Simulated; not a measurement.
Input (RI-MP2/def2-TZVPPD): A basis named .json is the Basis Set Exchange file of that set.

Input:
```yaml
crystal:
  periodic: [false, false, false]
  atoms:
    - {symbol: Rb, position_ang: [-0.00000000, -0.00000000, -0.46082120]}
    - {symbol: F, position_ang: [0.00000000, 0.00000000, 1.89448715]}
basis:
  gaussian:
    orbitals: def2-TZVPPD.json
    fitting: {mean_field: def2-universal-jkfit, correlation: def2-TZVPPD-RIFIT.json}
total_charge: 1
magnetization: {spin_polarized: true, initial_magnetization: 1}
correlation: {method: mp2, electrons: outside_noble_gas}
```

End of the output:

```
WARN dft: RAYON_NUM_THREADS=1 ignored (pool sized by the plan → 1); use --threads N
Functional definition: HF
integrals: 0.01 GiB planned
188 factors; integrals over basis functions are off by at most 1.6e0 eV
201 factors; integrals over basis functions are off by at most 5.5e-1 eV
mean field: 0.10 GiB planned
mean field evaluation 1: about -3326.1105 eV, gradient 6.7e1 eV
mean field evaluation 2: about -3331.4014 eV, gradient 7.1e1 eV
mean field evaluation 4: about -3348.4358 eV, gradient 3.3e0 eV
mean field evaluation 8: about -3348.5348 eV, gradient 9.3e-7 eV
mean field evaluation 16: about -3348.5139 eV, gradient 3.2e-1 eV
mean field evaluation 32: about -3348.5122 eV, gradient 3.1e0 eV
mean field evaluation 64: about -3348.5319 eV, gradient 5.3e-1 eV
mean field -3348.53475636 eV, -123.0563825780 hartree, gradient 9.3e-7 eV, S^2 0.754232; 7 other end points of the search recorded, 0 dependent functions left out
5 core orbitals not correlated, not the lowest: weight in the atoms' cores, before any rotation towards them, 0.679 or more for the frozen orbitals, at most 0.312 for the correlated occupied ones
reference -3348.53475636 eV, -123.0563825780 hartree; 4, 3 occupied and 71, 72 virtual orbitals, 201 factors
second order -5.40301501 eV of doubles, -0.00000000 eV of singles
Total energy: -3353.93777138 eV, -123.2549397174 hartree
```
